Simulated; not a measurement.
Program: an electronic-structure code.

input.yaml

```yaml
crystal:
  periodic: [false, false, false]
  atoms:
    - { symbol: Ge, position_ang: [0.023417, 0.013046, -0.032422] }
    - { symbol: Cl, position_ang: [-0.289134, -0.168565, 2.12825] }
    - { symbol: H, position_ang: [1.555668, 0.117683, -0.251734] }
    - { symbol: C, position_ang: [-0.923557, 1.610278, -0.650879] }
    - { symbol: H, position_ang: [-2.006902, 1.51232, -0.445658] }
    - { symbol: H, position_ang: [-0.537356, 2.506362, -0.127835] }
    - { symbol: H, position_ang: [-0.771941, 1.735067, -1.742334] }
    - { symbol: H, position_ang: [-0.535195, -1.28579, -0.670987] }
basis:
  gaussian: { orbitals: def2-SVP }
hamiltonian:
  xc: pbe
md:
  timestep: 0.5
  n_steps: 25
  ensemble: nvt_langevin
  temperature: 30000.0
  initial_velocities: maxwell_boltzmann
  seed: 583869
  friction: 0.01
  masses: [{ species: H, mass: 2.014 }]
```

Launched with:

```bash
$ dft run input.yaml --threads 1 --pin off --max-ram 2048MiB --backend cpu --events-out ev --progress --plain --runs-dir out
```

Problem. Is this a sound run?

Solution. The starting temperature is far beyond what bonds survive. The program accepted the input, but its numbers aren't properties of this system. The calculation hadn't finished when its time ran out.

```
md step     0: t =     0.00 fs  T = 26250.0 K  F+E_penalty+E_count = -70133.29882937 eV  E_kin = 27.144600 eV  (25 SCF iters)
md step     1: t =     0.50 fs  T = 25812.0 K  F+E_penalty+E_count = -70133.08054610 eV  E_kin = 26.691707 eV  (27 SCF iters)
md step     2: t =     1.00 fs  T = 24933.9 K  F+E_penalty+E_count = -70132.50072773 eV  E_kin = 25.783605 eV  (27 SCF iters)
md step     3: t =     1.50 fs  T = 23539.2 K  F+E_penalty+E_count = -70131.70541011 eV  E_kin = 24.341451 eV  (28 SCF iters)
md step     4: t =     2.00 fs  T = 22072.4 K  F+E_penalty+E_count = -70130.81564813 eV  E_kin = 22.824641 eV  (29 SCF iters)
md step     5: t =     2.50 fs  T = 20943.2 K  F+E_penalty+E_count = -70129.86875341 eV  E_kin = 21.656950 eV  (29 SCF iters)
md step     6: t =     3.00 fs  T = 19058.3 K  F+E_penalty+E_count = -70128.90614645 eV  E_kin = 19.707855 eV  (29 SCF iters)
md step     7: t =     3.50 fs  T = 19826.6 K  F+E_penalty+E_count = -70127.96363652 eV  E_kin = 20.502304 eV  (30 SCF iters)
md step     8: t =     4.00 fs  T = 18485.6 K  F+E_penalty+E_count = -70127.08049827 eV  E_kin = 19.115538 eV  (30 SCF iters)
md step     9: t =     4.50 fs  T = 16655.8 K  F+E_penalty+E_count = -70126.30053528 eV  E_kin = 17.223431 eV  (30 SCF iters)
md step    10: t =     5.00 fs  T = 17191.2 K  F+E_penalty+E_count = -70125.61937897 eV  E_kin = 17.777028 eV  (31 SCF iters)
md step    11: t =     5.50 fs  T = 15915.5 K  F+E_penalty+E_count = -70125.00357143 eV  E_kin = 16.457942 eV  (32 SCF iters)
md step    12: t =     6.00 fs  T = 13692.7 K  F+E_penalty+E_count = -70124.50073850 eV  E_kin = 14.159310 eV  (32 SCF iters)
md step    13: t =     6.50 fs  T = 12972.7 K  F+E_penalty+E_count = -70124.13079498 eV  E_kin = 13.414801 eV  (32 SCF iters)
md step    14: t =     7.00 fs  T = 12206.2 K  F+E_penalty+E_count = -70123.85399231 eV  E_kin = 12.622161 eV  (33 SCF iters)
md step    15: t =     7.50 fs  T = 11636.0 K  F+E_penalty+E_count = -70123.63976184 eV  E_kin = 12.032551 eV  (33 SCF iters)
md step    16: t =     8.00 fs  T = 12795.9 K  F+E_penalty+E_count = -70123.46750529 eV  E_kin = 13.231970 eV  (55 SCF iters)
md step    17: t =     8.50 fs  T = 12623.4 K  F+E_penalty+E_count = -70123.36974027 eV  E_kin = 13.053645 eV  (35 SCF iters)
md step    18: t =     9.00 fs  T = 12629.8 K  F+E_penalty+E_count = -70123.35928241 eV  E_kin = 13.060223 eV  (34 SCF iters)
md step    19: t =     9.50 fs  T = 12482.6 K  F+E_penalty+E_count = -70123.43023580 eV  E_kin = 12.907990 eV  (35 SCF iters)
md step    20: t =    10.00 fs  T = 13021.7 K  F+E_penalty+E_count = -70123.55169150 eV  E_kin = 13.465512 eV  (35 SCF iters)
md step    21: t =    10.50 fs  T = 13664.9 K  F+E_penalty+E_count = -70123.67278423 eV  E_kin = 14.130590 eV  (35 SCF iters)
Error: SIGTERM received: run cancelled behind 202 evaluations of the mean field
```

Timing: the PBE/def2-SVP dynamics run behind this (8 atoms in its input) was stopped at its time limit after 90 s of wall time on one thread of Arm Neoverse N1, with a peak memory of 0.12 GiB. The host was shared with other jobs. The program was a development build.
